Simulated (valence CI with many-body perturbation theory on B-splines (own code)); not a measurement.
**E1 line list for Cf⁹³⁺**

Computed by relativistic CI+MBPT: three valence electrons over a frozen Dirac-Fock core [He], a basis of 11 s, 11 p, 10 d, 8 f, 5 g, 2 h functions for each j, with the one-electron correlation potential Σ1, the two-electron term Σ2, the three-electron term Σ3, Breit, model QED; selected CI, second order for the rest, scaled by the run's own slope (own B-spline code, finite nucleus).

No measured spectrum was set against this ion. As an estimate, large intervals hold to a few tenths of a per cent, small ones and those within an open d or f shell to about a per cent.

Lines 151 to 200 of 550 in falling wavelength, among levels below 33379 eV, chosen from the strongest by gf and those to the six lowest levels. Wavelengths and rates use the calculated energies. Electric multipoles are in the length gauge with retardation, E1 and E2 with the static RPA response of the core. Weak lines are less certain than strong ones. Lines between different terms over intervals too small for the method are left out, as are lines whose strength nearly cancels. The highest levels of a list are the least certain.

Levels are named by their leading jj configuration (3d3/2^4 stands for four electrons in 3d with j = 3/2), which in mixed levels can hold well under half, so a name can repeat and another be missing. Letters in brackets count levels of one name in rising energy.

| λ vac (Å) | Upper | Lower | A (s⁻¹) | S (a.u.) with core polarisation | S without |
| --- | --- | --- | --- | --- | --- |
| 4.642 | (2s 2p1/2 5g9/2) J=7/2 | (2p1/2 2p3/2 3d5/2) J=5/2 [b] | 1.16e+13 | 4.60e-03 | 4.60e-03 |
| 4.636 | (2s^2 5g9/2) J=9/2 | (2s 2p3/2 3d5/2) J=7/2 [b] | 3.90e+13 | 1.92e-02 | 1.92e-02 |
| 4.600 | (2s 2p1/2 5g9/2) J=11/2 | (2p1/2 2p3/2 3d5/2) J=9/2 | 5.21e+13 | 3.00e-02 | 3.00e-02 |
| 4.586 | (2s 2p1/2 5g9/2) J=9/2 [a] | (2s 2p1/2 4f7/2) J=7/2 [b] | 6.45e+12 | 3.07e-03 | 3.07e-03 |
| 4.575 | (2s 2p1/2 5g9/2) J=9/2 [b] | (2p1/2 2p3/2 3d5/2) J=7/2 [a] | 3.93e+13 | 1.85e-02 | 1.85e-02 |
| 4.566 | (2p1/2^2 5g7/2) J=7/2 | (2p1/2^2 4f7/2) J=7/2 | 1.16e+13 | 4.37e-03 | 4.37e-03 |
| 4.562 | (2s 2p1/2 5g7/2) J=5/2 | (2s 2p1/2 4f7/2) J=5/2 | 1.04e+13 | 2.94e-03 | 2.94e-03 |
| 4.558 | (2s 2p1/2 5g7/2) J=7/2 [a] | (2s 2p1/2 4f7/2) J=7/2 [a] | 1.09e+13 | 4.07e-03 | 4.07e-03 |
| 4.555 | (2s 2p1/2 5g7/2) J=7/2 [b] | (2s 2p1/2 4f7/2) J=7/2 [b] | 8.78e+12 | 3.28e-03 | 3.28e-03 |
| 4.550 | (2s^2 5g7/2) J=7/2 | (2s^2 4f7/2) J=7/2 | 1.02e+13 | 3.78e-03 | 3.78e-03 |
| 4.549 | (2s 2p1/2 5g7/2) J=9/2 | (2s 2p1/2 4f7/2) J=9/2 | 9.33e+12 | 4.33e-03 | 4.33e-03 |
| 4.527 | (2p1/2^2 5g9/2) J=9/2 | (2p1/2^2 4f7/2) J=7/2 | 3.31e+14 | 1.52e-01 | 1.52e-01 |
| 4.523 | (2s 2p1/2 5g9/2) J=7/2 | (2s 2p1/2 4f7/2) J=5/2 | 2.97e+14 | 1.08e-01 | 1.08e-01 |
| 4.519 | (2s 2p1/2 5g9/2) J=9/2 [a] | (2s 2p1/2 4f7/2) J=7/2 [a] | 3.10e+14 | 1.41e-01 | 1.41e-01 |
| 4.517 | (2s 2p1/2 5g9/2) J=9/2 [b] | (2s 2p1/2 4f7/2) J=7/2 [b] | 2.67e+14 | 1.21e-01 | 1.21e-01 |
| 4.517 | (2s 2p1/2 5g9/2) J=7/2 | (2s 2p1/2 4f7/2) J=7/2 [b] | 1.75e+13 | 6.35e-03 | 6.35e-03 |
| 4.511 | (2s^2 5g9/2) J=9/2 | (2s^2 4f7/2) J=7/2 | 2.90e+14 | 1.31e-01 | 1.31e-01 |
| 4.510 | (2s 2p1/2 5g9/2) J=11/2 | (2s 2p1/2 4f7/2) J=9/2 | 2.79e+14 | 1.51e-01 | 1.51e-01 |
| 4.510 | (2s 2p1/2 5g9/2) J=9/2 [b] | (2s 2p1/2 4f7/2) J=9/2 | 1.39e+13 | 6.29e-03 | 6.29e-03 |
| 4.493 | (2p1/2^2 5f5/2) J=5/2 | (2p1/2^2 4d5/2) J=5/2 | 1.37e+13 | 3.68e-03 | 3.68e-03 |
| 4.486 | (2s 2p1/2 5f5/2) J=5/2 [a] | (2s 2p1/2 4d5/2) J=5/2 [a] | 1.35e+13 | 3.62e-03 | 3.62e-03 |
| 4.483 | (2s 2p1/2 5f5/2) J=7/2 | (2s 2p1/2 4d5/2) J=7/2 | 1.18e+13 | 4.19e-03 | 4.19e-03 |
| 4.480 | (2s^2 5f5/2) J=5/2 | (2s^2 4d5/2) J=5/2 | 1.36e+13 | 3.63e-03 | 3.63e-03 |
| 4.442 | (2s^2 5g7/2) J=7/2 | (2s^2 4f5/2) J=5/2 | 3.18e+14 | 1.10e-01 | 1.10e-01 |
| 4.442 | (2s 2p1/2 5g7/2) J=5/2 | (2s 2p1/2 4f5/2) J=3/2 | 2.91e+14 | 7.56e-02 | 7.56e-02 |
| 4.441 | (2s 2p1/2 5g7/2) J=7/2 [b] | (2s 2p1/2 4f5/2) J=5/2 [b] | 2.99e+14 | 1.03e-01 | 1.03e-01 |
| 4.441 | (2s 2p1/2 5g7/2) J=5/2 | (2s 2p1/2 4f5/2) J=5/2 [b] | 3.57e+13 | 9.27e-03 | 9.27e-03 |
| 4.441 | (2s 2p1/2 5g7/2) J=7/2 [a] | (2s 2p1/2 4f5/2) J=5/2 [a] | 3.25e+14 | 1.12e-01 | 1.12e-01 |
| 4.440 | (2s 2p1/2 5g7/2) J=9/2 | (2s 2p1/2 4f5/2) J=7/2 | 3.24e+14 | 1.40e-01 | 1.40e-01 |
| 4.440 | (2s 2p1/2 5g7/2) J=7/2 [b] | (2s 2p1/2 4f5/2) J=7/2 | 2.67e+13 | 9.23e-03 | 9.23e-03 |
| 4.440 | (2p1/2^2 5g7/2) J=7/2 | (2p1/2^2 4f5/2) J=5/2 | 3.28e+14 | 1.13e-01 | 1.13e-01 |
| 4.429 | (2p1/2^2 5f7/2) J=7/2 | (2p1/2^2 4d5/2) J=5/2 | 2.01e+14 | 6.90e-02 | 6.90e-02 |
| 4.428 | (2s 2p1/2 5f7/2) J=5/2 | (2s 2p1/2 4d5/2) J=3/2 | 1.79e+14 | 4.60e-02 | 4.60e-02 |
| 4.426 | (2s 2p1/2 5f7/2) J=7/2 [b] | (2s 2p1/2 4d5/2) J=5/2 [b] | 1.83e+14 | 6.27e-02 | 6.27e-02 |
| 4.425 | (2s 2p1/2 5f7/2) J=5/2 | (2s 2p1/2 4d5/2) J=5/2 [b] | 2.16e+13 | 5.53e-03 | 5.53e-03 |
| 4.423 | (2s 2p1/2 5f7/2) J=7/2 [a] | (2s 2p1/2 4d5/2) J=5/2 [a] | 1.80e+14 | 6.14e-02 | 6.14e-02 |
| 4.421 | (2s 2p1/2 5f5/2) J=7/2 | (2s 2p1/2 4d5/2) J=5/2 [a] | 1.94e+13 | 6.63e-03 | 6.63e-03 |
| 4.419 | (2s 2p1/2 5f7/2) J=9/2 | (2s 2p1/2 4d5/2) J=7/2 | 2.01e+14 | 8.57e-02 | 8.57e-02 |
| 4.418 | (2s 2p1/2 5f7/2) J=7/2 [b] | (2s 2p1/2 4d5/2) J=7/2 | 1.63e+13 | 5.56e-03 | 5.56e-03 |
| 4.417 | (2s^2 5f7/2) J=7/2 | (2s^2 4d5/2) J=5/2 | 2.01e+14 | 6.83e-02 | 6.83e-02 |
| 4.333 | (2p1/2^2 5d3/2) J=3/2 | (2p1/2^2 4p3/2) J=3/2 | 2.10e+13 | 3.37e-03 | 3.37e-03 |
| 4.327 | (2s 2p1/2 5d3/2) J=5/2 | (2s 2p1/2 4p3/2) J=5/2 | 1.83e+13 | 4.38e-03 | 4.38e-03 |
| 4.326 | (2s 2p1/2 5d3/2) J=3/2 [a] | (2s 2p1/2 4p3/2) J=3/2 [a] | 2.03e+13 | 3.25e-03 | 3.25e-03 |
| 4.318 | (2s^2 5d3/2) J=3/2 | (2s^2 4p3/2) J=3/2 | 2.06e+13 | 3.27e-03 | 3.27e-03 |
| 4.248 | (2s 2p1/2 5f5/2) J=5/2 [b] | (2s 2p3/2 3d5/2) J=3/2 [b] | 4.73e+13 | 1.07e-02 | 1.07e-02 |
| 4.239 | (2s 2p1/2 5f5/2) J=3/2 | (2s 2p1/2 4d3/2) J=1/2 | 1.42e+14 | 2.13e-02 | 2.13e-02 |
| 4.232 | (2p1/2^2 5f5/2) J=5/2 | (2p1/2^2 4d3/2) J=3/2 | 1.90e+14 | 4.26e-02 | 4.26e-02 |
| 4.228 | (2s 2p1/2 5f5/2) J=5/2 [a] | (2s 2p1/2 4d3/2) J=3/2 [a] | 1.86e+14 | 4.16e-02 | 4.16e-02 |
| 4.228 | (2s 2p1/2 5f5/2) J=5/2 [b] | (2s 2p1/2 4d3/2) J=3/2 [b] | 1.09e+14 | 2.44e-02 | 2.44e-02 |
| 4.227 | (2s 2p1/2 5f5/2) J=3/2 | (2s 2p1/2 4d3/2) J=3/2 [b] | 3.23e+13 | 4.81e-03 | 4.81e-03 |

Cost: the run behind this needed 52 s of wall time on one thread of Intel Xeon 6975P-C (Granite Rapids). The host was shared with other jobs, which can slow a run.
